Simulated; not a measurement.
At3+, 82 electrons, occupied as [Hg] 6p2. All-electron calculation, scalar-relativistic Kohn-Sham, r2SCAN, spin-polarised, spherical densities, finite nucleus; open shells are filled with parallel spins first (spin-orbit coupling, left out, can overturn this in heavy ions); meta-GGA in the generalised Kohn-Sham scheme; Fermi nuclear charge, rms radius 5.5391 fm. Program: a radial shooting solver on a logarithmic mesh with Libxc functionals.

Local quantities along the radius. ELF = 1/(1 + alpha^2) is the electron localisation function; alpha = (tau - tau_W)/tau_unif compares the Pauli kinetic energy density with that of the uniform gas (summed over spins); s = |grad rho|/(2 (3 pi^2)^(1/3) rho^(4/3)) is the reduced gradient. tau is taken from the large components.

r (bohr)    ELF    alpha       s
0.001529  0.999  0.02620  0.7601
0.002089  0.999  0.03141  0.6859
0.002876  0.998  0.04037  0.6400
0.00393   0.997  0.05593  0.6217
0.005412  0.992  0.08705  0.6291
0.007393  0.977   0.1527  0.6615
0.01018   0.910   0.3149  0.7124
0.01391   0.673   0.6976  0.7345
0.01915   0.370    1.306  0.6046
0.02617   0.388    1.256  0.3523
0.03604   0.654   0.7276  0.2879
0.04923   0.735   0.6008  0.3985
0.0678    0.482    1.037  0.4725
0.09262   0.379    1.279  0.2593
0.1276    0.679   0.6872  0.2581
0.1743    0.581   0.8489  0.4657
0.24      0.305    1.511  0.2527
0.3278    0.680   0.6857  0.2174
0.4515    0.607   0.8048  0.4988
0.6218    0.313    1.483  0.4654
0.8494    0.634   0.7590  0.3801
1.17      0.568   0.8727  0.6377
1.598     0.386    1.261  0.8026
2.201     0.575   0.8602   1.058
3.007     0.565   0.8766   2.134
4.14      0.110    2.842   6.246
5.656     0.002    24.45   26.66

On this mesh the ELF has minima near r = 0.022, 0.080, 0.24, 0.62, 1.6 bohr, which separate the shells, and maxima near 0.049 (0.73), 0.15 (0.71), 0.38 (0.71), 1.00 (0.66), 2.6 (0.63).

Self-consistent cycle (total energy in hartree, residual of the potential): 1: -22831.26944, 2e+01; 2: -22853.95223, 9e+00; 3: -22860.30127, 1e+00; 4: -22860.53365, 7e-01; 5: -22860.58740, 4e-02; 6: -22860.60254, 4e-03; 7: -22860.60266, 2e-03; 8: -22860.60268, 1e-03; 9: -22860.60268, 4e-05; 10: -22860.60268, 3e-05; 11: -22860.60268, 7e-07.

Run time: the run behind this took 0.27 s (wall time) on one thread (processor not recorded).
